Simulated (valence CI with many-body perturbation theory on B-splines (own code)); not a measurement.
E1 transitions of Bh⁷⁵⁺

Calculated by valence CI with perturbative core correlation (CI+MBPT): four valence electrons over a frozen Dirac-Fock core [Ar] 3d10, radial functions for each j: 11 s, 11 p, 10 d, 8 f, 5 g, 2 h, with the one-electron correlation potential Σ1 (screened to all orders), the two-electron term Σ2, the three-electron term Σ3, Breit, model QED; selected single and double excitations, second order for the rest, scaled by the run's own slope (own B-spline code, finite nucleus).

The last digits are not significant, and no measured levels were compared; by estimate large intervals hold to a few tenths of a per cent, small ones and those within an open d or f shell to about a per cent. Among the levels kept, up to 570 cm⁻¹ of a level comes from second order outside the variational space, and about a tenth of that is noise between levels of different J, which matters for small intervals.

Lines 151 to 200 of 571 in falling wavelength, among levels below 185.71 Ry, chosen from the strongest by gf and those to the six lowest levels. Wavelengths and rates use the calculated energies. Electric multipoles are in the length gauge, E1 and E2 with the static RPA response of the core. Weak lines are less certain than strong ones. Lines between different terms over intervals too small for the method are left out, as are lines whose strength nearly cancels. Where a level lies close to another of its J and parity, the split of strength between their lines is uncertain. The highest levels of a list are the least certain.

Levels are named by their leading jj configuration (3d3/2^4 stands for four electrons in 3d with j = 3/2), which in mixed levels can hold well under half, so a name can repeat and another be missing. Letters in brackets count levels of one name in rising energy.

```csv
λ vac (nm),Upper,Lower,A (s⁻¹),S (a.u.) with core polarisation,S without
3.046,(4s 4p1/2 4d5/2^2) J=3 [b],(4s 4p1/2 4p3/2 4d5/2) J=2 [d],1.90e+12,1.86e-01,1.93e-01
3.043,(4s 4p1/2 4d3/2 4d5/2) J=2 [d],(4s 4p1/2 4p3/2 4d3/2) J=2 [d],3.64e+11,2.53e-02,2.63e-02
3.038,(4s 4p1/2 4d5/2^2) J=1 [a],(4s 4p1/2 4p3/2 4d5/2) J=2 [d],4.88e+11,2.03e-02,2.10e-02
3.035,(4s 4p1/2 4d5/2^2) J=4 [b],(4s 4p1/2 4p3/2 4d5/2) J=3 [d],2.38e+12,2.96e-01,3.08e-01
3.030,(4s 4p1/2 4d5/2^2) J=2 [b],(4s 4p1/2 4p3/2 4d5/2) J=3 [d],4.34e+11,2.98e-02,3.10e-02
3.029,(4s 4p1/2 4d5/2^2) J=5,(4s 4p1/2 4p3/2 4d5/2) J=4 [c],1.41e+12,2.12e-01,2.20e-01
3.025,(4s 4p1/2 4d5/2^2) J=3 [b],(4s 4p1/2 4p3/2 4d5/2) J=3 [d],2.50e+11,2.39e-02,2.49e-02
3.017,(4s 4p1/2 4d5/2^2) J=2 [b],(4s 4p1/2 4p3/2 4d5/2) J=2 [c],7.34e+11,4.97e-02,5.17e-02
3.015,(4s^2 4d3/2 4f7/2) J=3,(4s 4p1/2 4p3/2 4d5/2) J=2 [d],8.02e+11,7.59e-02,7.89e-02
3.009,(4s 4p1/2 4p3/2 4d5/2) J=1 [b],(4s 4p1/2 4p3/2^2) J=1 [b],3.44e+11,1.39e-02,1.44e-02
3.008,(4s 4p1/2 4d5/2^2) J=4 [a],(4s 4p1/2 4p3/2 4d5/2) J=3 [b],6.73e+11,8.14e-02,8.45e-02
3.007,(4s^2 4d3/2 4d5/2) J=3,(4s^2 4p3/2 4d3/2) J=3,4.68e+11,4.40e-02,4.57e-02
3.004,(4s^2 4d5/2^2) J=2,(4s^2 4p3/2 4d5/2) J=1,1.19e+12,7.95e-02,8.27e-02
3.001,(4s 4p1/2 4d5/2^2) J=2 [b],(4s 4p1/2 4p3/2 4d5/2) J=1 [c],4.11e+11,2.74e-02,2.85e-02
3.001,(4s 4p1/2 4d3/2 4d5/2) J=1 [b],(4s 4p1/2 4p3/2 4d3/2) J=1 [c],3.50e+11,1.40e-02,1.46e-02
2.995,(4s 4p1/2 4d3/2 4d5/2) J=3 [b],(4s 4p1/2 4p3/2 4d3/2) J=2 [b],3.56e+11,3.31e-02,3.44e-02
2.991,(4s 4p1/2 4d5/2^2) J=1 [a],(4s 4p1/2 4p3/2 4d5/2) J=0,6.53e+11,2.59e-02,2.69e-02
2.988,(4s 4p1/2 4d5/2^2) J=1 [a],(4s 4p1/2 4p3/2 4d5/2) J=1 [c],1.09e+12,4.31e-02,4.48e-02
2.987,(4p1/2^2 4p3/2 4d5/2) J=2,(4p1/2^2 4p3/2^2) J=2,9.42e+11,6.20e-02,6.44e-02
2.987,(4s^2 4p3/2 4d5/2) J=2,(4s^2 4p3/2^2) J=2,7.77e+11,5.11e-02,5.31e-02
2.986,(4s^2 4d5/2^2) J=4,(4s^2 4p3/2 4d5/2) J=3,3.22e+12,3.81e-01,3.96e-01
2.984,(4s 4p1/2 4d3/2 4d5/2) J=5,(4s 4p1/2 4p3/2 4d3/2) J=4,2.27e+11,3.28e-02,3.40e-02
2.981,(4s 4p1/2 4p3/2 4d5/2) J=1 [a],(4s 4p1/2 4p3/2^2) J=0,5.83e+11,2.29e-02,2.38e-02
2.978,(4s 4p1/2^2 4d5/2) J=2,(4s 4p1/2^2 4p3/2) J=1,1.37e+12,8.95e-02,9.30e-02
2.978,(4s 4p1/2 4d3/2 4d5/2) J=3 [a],(4s 4p1/2 4p3/2 4d3/2) J=3 [a],4.41e+11,4.02e-02,4.18e-02
2.973,(4s 4p1/2 4d3/2 4d5/2) J=1 [b],(4s 4p1/2 4p3/2 4d3/2) J=1 [b],7.05e+11,2.74e-02,2.85e-02
2.972,(4s 4p1/2 4d5/2^2) J=3 [a],(4s 4p1/2 4p3/2 4d5/2) J=4 [c],2.49e+11,2.26e-02,2.35e-02
2.969,(4s 4p1/2 4d5/2^2) J=2 [a],(4s 4p1/2 4p3/2 4d5/2) J=1 [a],5.74e+11,3.71e-02,3.85e-02
2.969,(4s 4p1/2 4p3/2 4f5/2) J=2 [c],(4s 4p1/2 4p3/2 4d3/2) J=1 [d],2.20e+11,1.42e-02,1.48e-02
2.968,(4s^2 4p1/2 4f5/2) J=2,(4s^2 4p1/2 4d3/2) J=1,5.84e+11,3.76e-02,3.91e-02
2.964,(4s 4p1/2 4p3/2 4f5/2) J=3 [b],(4s 4p1/2 4p3/2 4d3/2) J=3 [b],2.97e+11,2.67e-02,2.78e-02
2.960,(4s^2 4d5/2^2) J=2,(4s^2 4p3/2 4d5/2) J=3,4.55e+11,2.91e-02,3.03e-02
2.959,(4s 4p1/2 4d3/2 4d5/2) J=4 [a],(4s 4p1/2 4p3/2 4d3/2) J=3 [a],3.13e+11,3.61e-02,3.75e-02
2.959,(4s 4p1/2 4p3/2 4d5/2) J=3 [b],(4s 4p1/2 4p3/2^2) J=3,7.29e+11,6.53e-02,6.79e-02
2.958,(4s 4p1/2 4p3/2 4f5/2) J=2 [b],(4s 4p1/2 4p3/2 4d3/2) J=2 [c],4.64e+11,2.96e-02,3.08e-02
2.958,(4s 4p1/2 4d3/2 4d5/2) J=1 [c],(4s 4p1/2 4p3/2 4d3/2) J=1 [d],9.59e+11,3.68e-02,3.82e-02
2.957,(4s 4p1/2 4d5/2^2) J=4 [a],(4s 4p1/2 4p3/2 4d5/2) J=3 [a],1.87e+12,2.14e-01,2.23e-01
2.955,(4s 4p1/2 4d5/2^2) J=5,(4s 4p1/2 4p3/2 4d5/2) J=4 [b],1.18e+12,1.66e-01,1.72e-01
2.954,(4s 4p1/2 4d5/2^2) J=0,(4s 4p1/2 4p3/2 4d5/2) J=1 [b],1.96e+12,2.49e-02,2.59e-02
2.953,(4s 4p1/2 4d3/2 4d5/2) J=0,(4s 4p1/2 4p3/2 4d3/2) J=1 [b],9.09e+11,1.15e-02,1.20e-02
2.952,(4s 4p1/2 4p3/2 4f5/2) J=2 [d],(4s 4p1/2 4p3/2 4d3/2) J=1 [d],5.61e+11,3.56e-02,3.70e-02
2.950,(4s 4p1/2 4d3/2 4d5/2) J=2 [b],(4s 4p1/2 4p3/2 4d3/2) J=2 [b],9.29e+11,5.89e-02,6.12e-02
2.944,(4s 4p1/2 4d3/2 4d5/2) J=3 [a],(4s 4p1/2 4p3/2 4d3/2) J=2 [a],4.20e+11,3.70e-02,3.85e-02
2.943,(4s 4p1/2 4d5/2^2) J=1 [b],(4s 4p1/2 4p3/2 4d5/2) J=2 [c],1.79e+12,6.77e-02,7.04e-02
2.943,(4s 4p1/2 4d3/2 4d5/2) J=4 [b],(4s 4p1/2 4p3/2 4d3/2) J=4,2.52e+11,2.85e-02,2.96e-02
2.942,(4s^2 4p1/2 4d5/2) J=2,(4s^2 4p1/2 4p3/2) J=2,2.30e+11,1.44e-02,1.50e-02
2.936,(4s 4p1/2 4p3/2 4d5/2) J=1 [c],(4s 4p1/2 4p3/2^2) J=1 [b],3.49e+11,1.31e-02,1.36e-02
2.935,(4s 4p1/2 4p3/2 4f5/2) J=1 [c],(4s 4p1/2 4p3/2 4d3/2) J=0 [b],9.49e+11,3.55e-02,3.69e-02
2.934,(4s 4p1/2 4p3/2 4d5/2) J=2 [a],(4s 4p1/2 4p3/2^2) J=2 [a],1.12e+12,6.98e-02,7.26e-02
2.933,(4p1/2^2 4p3/2 4d5/2) J=1,(4p1/2^2 4p3/2^2) J=0,1.46e+12,5.45e-02,5.66e-02
```

Time and hardware: the calculation behind this took 2.6 min on one thread of Arm Neoverse V1. The host was shared, so the time is rough.
